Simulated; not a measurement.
`F[BH][GaH][F]` + `C=C[SiH2]N` → `C=[CH][GaH][F]` + `N[SiH2]BF`  (redistribution)

Isolated molecules relaxed with PBE0-D4/def2-TZVP; ΔE leaves out vibrations. CCSD(T)/CBS is the MP2 limit (def2-TZVPP, def2-QZVPP) plus CCSD(T) − MP2 in def2-TZVPP, frozen cores. Functionals use def2-TZVPP. HSE06 is defined as in plane-wave codes. For Ga outer-core shells are correlated without core-valence functions, which leaves a few kJ/mol of doubt a bond. Scalar relativity is left out up to krypton. One conformer a species, not always the lowest.

Question: Is it downhill or uphill in electronic energy at CCSD(T)/CBS, and by how much? (An estimate is asked.)

Answer: Computed: Uphill: ΔE = +7.9 kJ/mol.

Question: What do these levels give: BLYP-D4, PBE0-D4, BHLYP-D4, ωB97X-V, HSE06, RPA@PBE/def2-TZVPP, MP2/def2-SVP, CCSD(T)/def2-SVP, MP2/def2-TZVPP, CCSD(T)/def2-TZVPP, MP2/def2-QZVPP, CCSD/CBS(def2)? (Estimate.)

Answer: the program gave: BLYP-D4 13.1, PBE0-D4 9.8, BHLYP-D4 11.4, ωB97X-V 9.5, HSE06 8.7, RPA@PBE/def2-TZVPP 6.7, MP2/def2-SVP 5.0, CCSD(T)/def2-SVP 4.9, MP2/def2-TZVPP 7.2, CCSD(T)/def2-TZVPP 6.5, MP2/def2-QZVPP 8.1, CCSD/CBS(def2) 8.1 kJ/mol.

Largest T1 diagnostic among the species: 0.015.

Leaving LDA and LC-ωPBE aside and taking each functional with its dispersion term where it has one, the values, not all of them listed here, spread over 5.6 kJ/mol, from PBE-QIDH to ωB97M-V.

Wall times of runs on species here (6 to 11 atoms): BLYP-D4/def2-TZVPP single point (4 runs), 1.2 to 4.4 s each; CCSD(T)/def2-SVP single point (4 runs), 2.8 to 8 s each; wB97M-V/def2-TZVPP single point (4 runs), 6.5 to 27 s each; PBE0-D4/def2-TZVP vibrational analysis (4 runs), 62 s to 5.3 min each. They ran on 2 to 4 threads of Arm Neoverse V1 (where recorded). Some hosts were shared with other jobs. The program was a development build.
